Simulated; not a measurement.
The neptunium ion Np+, 92 electrons, occupied as [Rn] 5f4 6d1 7s1.

Method: scalar-relativistic Kohn-Sham, PBE, spin-unpolarised, spherical densities, finite nucleus; Fermi nuclear charge, rms radius 5.7436 fm; computed with a radial shooting solver on a logarithmic mesh with Libxc functionals.

Energy parts (hartree):
total: -28748.0488
kinetic: 33915.2803
electron-nucleus: -72843.2796
Hartree: 10660.7126
exchange-correlation: -480.7622

Orbitals (lengths in bohr, moments of r in powers of bohr; r(90%) holds 90 % of the orbital's charge):
| orbital | occ. | eigenvalue (hartree) | r(90%) | <r> | <r^4> |
|---|---|---|---|---|---|
| 1s | 2 | -4374.306 | 0.0249 | 0.01344 | 1.850e-07 |
| 2s | 2 | -821.6046 | 0.0882 | 0.05640 | 0.00002520 |
| 2p | 6 | -680.5637 | 0.0862 | 0.05269 | 0.00002316 |
| 3s | 2 | -208.4054 | 0.214 | 0.1455 | 0.0008881 |
| 3p | 6 | -169.3329 | 0.224 | 0.1500 | 0.001067 |
| 3d | 10 | -135.8727 | 0.211 | 0.1365 | 0.0008247 |
| 4s | 2 | -53.65618 | 0.450 | 0.3148 | 0.01785 |
| 4p | 6 | -40.89006 | 0.490 | 0.3394 | 0.02489 |
| 4d | 10 | -28.19539 | 0.520 | 0.3520 | 0.03119 |
| 4f | 14 | -14.81150 | 0.537 | 0.3473 | 0.03536 |
| 5s | 2 | -12.18546 | 0.921 | 0.6531 | 0.3178 |
| 5p | 6 | -8.21548 | 1.05 | 0.7354 | 0.5250 |
| 5d | 10 | -4.07326 | 1.25 | 0.8614 | 1.072 |
| 6s | 2 | -2.05884 | 2.04 | 1.437 | 7.639 |
| 6p | 6 | -1.10895 | 2.56 | 1.776 | 18.87 |
| 5f | 4 | -0.38328 | 2.27 | 1.396 | 13.56 |
| 7s | 1 | -0.34666 | 5.34 | 3.705 | 349.1 |
| 6d | 1 | -0.29032 | 4.48 | 2.914 | 172.6 |

The highest occupied level is 6d at -7.900 eV. Summed over all electrons, <r^2> = 78.77 bohr^2, which gives a Langevin (diamagnetic) susceptibility term of -62.4 x 10^-6 cm^3/mol. The density falls to 0.001 e/bohr^3 at r = 4.74 bohr. For comparison, the ionisation energy in NIST's Atomic Spectra Database is 11.5 eV (semi-empirical). In exact Kohn-Sham theory the highest level is minus the ionisation energy, but local and semilocal functionals leave it too shallow, through self-interaction and a potential that decays too fast; potentials with the right tail come closer. The electron density at the nucleus is 7.466e+06 e/bohr^3 (large components only).

Beside tabulated values, note that spin-unpolarised runs miss the spin-polarisation part of the exchange energy of open shells, and scalar-relativistic runs lack spin-orbit coupling.

Cost: the calculation behind this took 0.18 s of wall time on one thread of Arm Neoverse V2. The host was shared, so the time is rough.
